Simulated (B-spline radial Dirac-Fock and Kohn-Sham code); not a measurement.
Elastic and transport cross sections of radon for electrons

These are calculated numbers from a radial finite-basis atomic code; the model is relativistic (Dirac) partial waves in the static field of the Dirac-Fock atom with Furness-McCarthy exchange, without polarisation or absorption potentials. σ_tr1 and σ_tr2 weight the cross section with 1 − P₁ and 1 − P₂ of cos θ; "backward" is the share scattered beyond 90°.

```
energy (eV)  σ (a₀²)  σ_tr1 (a₀²)  σ_tr2 (a₀²)  σ/σ_tr1  backward (%)
      93100    0.967      0.00669       0.0144      145          0.12
      95700    0.952      0.00642       0.0139      148          0.12
      96700    0.946      0.00632       0.0137      150          0.11
      98000        ?            ?            ?        ?             ?
     100000    0.928      0.00601       0.0130      154          0.11
     136000    0.780      0.00378      0.00843      206         0.074
     149000    0.742      0.00329      0.00740      225         0.066
     157000    0.722      0.00304      0.00687      237         0.062
     200000    0.639      0.00212      0.00488      302         0.045
     300000    0.533      0.00116      0.00275      460         0.026
```

Question: Fill in the row for 98 keV.

Answer: σ = 0.939 a₀², σ_tr1 = 0.00619 a₀², σ_tr2 = 0.0134 a₀², σ/σ_tr1 = 152, backward 0.11 %. The ratio σ/σ_tr1 is roughly the number of elastic collisions that randomise the direction.
